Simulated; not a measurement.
Series: Si29H36 with surface Si-H replaced by Si-Cl. Isolated molecules, 0 K electronic values unless said otherwise. Each species was relaxed from one start; no search for lower structures was made at this level.

The numbers are results of PBE0-D3(BJ)/def2-SVP // PBE-D3(BJ)/def2-SVP, not measurements. All candidates: neutral, multiplicity 1.

```
Property          Value
-------------  --------
LUMO           -1.93 eV
HOMO–LUMO gap   5.26 eV
HOMO           -7.18 eV
```

Question: Identify which member has these values.
A) Si29H32(Cl)4 nanodot, groups spread as far apart as possible
B) Si29H35(Cl)1 nanodot, groups spread as far apart as possible
C) Si29H27(Cl)9 nanodot, groups spread as far apart as possible
D) Si29H30(Cl)6 nanodot, groups spread as far apart as possible

Answer: B, Si29H35(Cl)1 nanodot, groups spread as far apart as possible. The others give Si29H27(Cl)9 nanodot, groups spread as far apart as possible: -2.71 eV, 4.64 eV, -7.35 eV; Si29H32(Cl)4 nanodot, groups spread as far apart as possible: -2.15 eV, 5.17 eV, -7.32 eV; Si29H30(Cl)6 nanodot, groups spread as far apart as possible: -2.39 eV, 4.97 eV, -7.36 eV
